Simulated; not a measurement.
```yaml
crystal:
  periodic: [false, false, false]
  atoms:
    - {symbol: O, position_ang: [0.184069, 1.298042, 0.364592]}
    - {symbol: Sn, position_ang: [0.580081, -0.456174, -0.343750]}
    - {symbol: Cl, position_ang: [0.985711, -1.760904, 1.529683]}
    - {symbol: Cl, position_ang: [-1.326677, -1.160695, -1.408629]}
    - {symbol: H, position_ang: [-0.393736, 1.888885, -0.186885]}
basis:
  gaussian: {orbitals: def2-mTZVPP, fitting: {mean_field: cc-pVTZ-jkfit}}
total_charge: -1
hamiltonian: {xc: {name: wPBEh}}
output: {forces: true}
```

```sh
$ dft run in.yaml --threads 2 --pin off --events-out ev --progress --plain --max-ram 32768MiB --backend cpu
```

Q: How does the program answer? (An estimate is asked.)

A: The calculation gave: The input was rejected before any iteration.
```
Functional definition: wPBEh
Error: <dir> the basis set cc-pVTZ-JKFIT has no functions for Sn
```
